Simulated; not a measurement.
Values are calculated unless marked as measured or tabulated.
Sm II, 61 electrons, occupied as [Xe] 4f6 6s1. Level of theory: scalar-relativistic Kohn-Sham, PBE, spin-unpolarised, spherical densities, finite nucleus; Fermi nuclear charge, rms radius 5.0819 fm (a radial shooting solver on a logarithmic mesh with Libxc functionals).

Normalised radial functions P(r) = r R(r), r in bohr:

r              4p       4d       5s
0.004389   0.0291   0.0004   0.1164
0.006925   0.0621   0.0015   0.1440
0.01093    0.1280   0.0052   0.1540
0.01738    0.2487   0.0177   0.1171
0.02742    0.4225   0.0551   0.0043
0.04361    0.5732   0.1572  -0.1679
0.0688     0.4578   0.3716  -0.2424
0.1094    -0.1675   0.6736  -0.0043
0.1726    -0.8309   0.7317   0.3438
0.2724    -0.3145   0.0576   0.0843
0.4332     1.1600  -1.0600  -0.5191
0.6835     1.3298  -1.2893  -0.0072
1.087      0.4329  -0.5921   0.9265
1.715      0.0405  -0.1063   0.7629
2.728      0.0006  -0.0051   0.1972
4.303      0.0000  0.0000   0.0148
6.79       0.0000  0.0000   0.0002
10.8       0.0000  0.0000   0.0000

4p: eigenvalue -253.55 eV, 2 radial nodes at r = 0.0993, 0.302 bohr, <r> = 0.613 bohr, 90 % of the charge inside 0.892 bohr. 4d: eigenvalue -134.89 eV, 1 radial node at r = 0.279 bohr, <r> = 0.671 bohr, 90 % of the charge inside 1.01 bohr. 5s: eigenvalue -49.422 eV, 4 radial nodes at r = 0.0278, 0.110, 0.288, 0.686 bohr, <r> = 1.41 bohr, 90 % of the charge inside 2.03 bohr.

Time and hardware: the run behind this needed 0.15 s (wall time) on one thread (processor not recorded).
